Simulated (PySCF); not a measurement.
## NMR data sheet: C6H12O2Si

- Formula: C6H12O2Si
- SMILES: COC(=O)/C=C\[SiH](C)C
- InChI: InChI=1S/C6H12O2Si/c1-8-6(7)4-5-9(2)3/h4-5,9H,1-3H3/b5-4-
- Point group of the computed structure: C1
- Degrees of unsaturation: 2
- Carbon signals: 5
- Proton signals: 5

Numbering as in the mapped SMILES `[CH3:1][O:2][C:3](=[O:4])/[CH:5]=[CH:6]\[SiH:7]([CH3:8])[CH3:9]`. Hydrogens are named by the atom that carries them.

Single conformer, relativity neglected, gas phase, rapidly exchanging positions averaged. Geometry: GFN2-xTB; NMR shieldings at PBE0/pcSseg-1/GIAO; PySCF 2.14.

Referencing at the same level of theory: TMS for 1H, 13C, 29Si; 17O vs H2O.

```tsv
carbon	δC, type	δH (multiplicity)	HMBC from (2–3 bonds)	span of the C tensor (ppm)
C1	54.1, CH3	3.99 (s)	–	73
C3	176.7, C	–	H(C6), H(C5), H(C1)	145
C5	140.4, CH	6.70 (d)	H(C6), H(Si7)	210
C6	169.2, CH	7.37 (m)	H(C5), H(Si7), H(C8)/H(C9)	281
C8/C9	-1.5, CH3	0.15 (d)	H(C6), H(Si7), H(C8)/H(C9)	12
```

Other nuclei:
```json
{"atoms": "H(Si7)", "nucleus": "1H", "environment": "hydrogen on a silicon bonded to 3 C", "δ (ppm)": "5.02", "σ (ppm)": "26.70"}
{"atoms": "Si7", "nucleus": "29Si", "environment": "silicon bonded to 3 C, H", "δ (ppm)": "-32.5", "σ (ppm)": "381.7"}
{"atoms": "O4", "nucleus": "17O", "environment": "ester carbonyl oxygen", "δ (ppm)": "415.5", "σ (ppm)": "-79.5"}
{"atoms": "O2", "nucleus": "17O", "environment": "ester alkoxy oxygen", "δ (ppm)": "193.2", "σ (ppm)": "142.9"}
```

Carbon types of the structure: 1 × C, 2 × CH, 3 × CH3, leaving 1 H on heteroatoms. δC 176.7: ester carbonyl carbon; lone-pair donation from the attached heteroatom keeps it upfield of a ketone carbonyl. δC 169.2: β carbon of a C=C–C=O unit; conjugation with the carbonyl draws π density from the β position. δC 140.4: α carbon of a C=C–C=O unit; as expected for a trigonal carbon in a double bond. δH 7.37: hydrogen on a β carbon of a C=C–C=O unit; a vinylic proton, deshielded by the sp2 carbon and the C=C anisotropy. δH 6.70: hydrogen on an α carbon of a C=C–C=O unit; a vinylic proton, deshielded by the sp2 carbon and the C=C anisotropy.

Shifts are as computed. Against solution values, carbons near 30 ppm lie about +3 ppm off and those near 130 ppm about +5 ppm. Of 1211 compounds with measured shifts, 218 miss one by over three times the rms of a fit or turn the order of signals round; such compounds aren't used in these exercises. Unscaled 17O shifts of doubly bonded oxygen tend to come out too high, by tens of ppm or more. Experimental scales use liquid or dissolved standards, which lie at an offset from isolated H2O (liquid H2O: subtract about 36 ppm). No couplings were computed; multiplicities are counted from neighbouring protons, with m where these are inequivalent, close in shift, in a saturated or five-membered ring or joined by F or P, and br s for small geminal =CH2 splittings.

Timing: the PBE0/pcSseg-1 NMR shielding run behind this (21 atoms in its input) took 2.4 min of wall time on one thread of Intel Xeon at 2.5 GHz, with a peak memory of 0.98 GiB. The host was shared, so the time is rough.
